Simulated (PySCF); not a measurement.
## From a computed spectrum to the compound

A species of 13 atoms with charge 0 has these harmonic modes (PBE0, small Gaussian bases with core potentials, PySCF 2.14.0):

```
cm⁻¹  km/mol  symmetry
  60     2.1         a
  67     0.1         e
  67     0.1         e
  82     5.2         a
  98     0.8         e
  98     0.8         e
 320     8.6         e
 320     8.6         e
 326     0.7         a
 385    19.9         a
 386    81.3         e
 386    81.3         e
 422    47.9         a
 450    73.5         e
 450    73.5         e
1123     5.0         e
1123     5.0         e
1127     2.7         a
1399     2.4         a
1402     4.0         e
1402     4.0         e
1408     0.3         e
1408     0.3         e
1409     5.7         a
2989    15.7         e
2989    15.7         e
2991     0.4         a
3083     6.5         e
3083     6.5         e
3085    66.9         a
3094     0.1         a
3096    22.6         e
3096    22.6         e
```

**Question.** Which species is it, and in which structure?

**Answer.** Ce(CH3)3 (singlet in the valence; each metal's 4f electrons, 1 of them, lie in its core potential, out of spins and levels):
```xyz
13

Ce    0.0000    0.0000   -0.2347
C     2.2892    0.0007    0.6937
H     3.0802    0.2552   -0.0406
H     2.3750    0.7452    1.5097
H     2.5671   -0.9789    1.1296
C    -1.1452    1.9822    0.6937
H    -1.7611    2.5399   -0.0406
H    -1.8329    1.6842    1.5097
H    -0.4358    2.7126    1.1296
C    -1.1440   -1.9828    0.6937
H    -1.3191   -2.7951   -0.0406
H    -0.5421   -2.4294    1.5097
H    -2.1313   -1.7337    1.1296
```
Ideal gas at 298.15 K and 1 bar: S = 424.7 J/(mol K), Cp = 145.1 J/(mol K), H − H(0 K) = 30.2 kJ/mol (rigid rotor, harmonic modes, spin degeneracy alone, that of the 4f electrons in the core included). An lcecp potential fixes the number of 4f electrons, so in runs with it no electron can move into or out of that shell.
 This is one of several that fit.

The PySCF run behind this (13 atoms in its input) took 2.6 min (wall time) on 2 threads of Arm Neoverse V1. The host was shared with other jobs, which can slow a run.
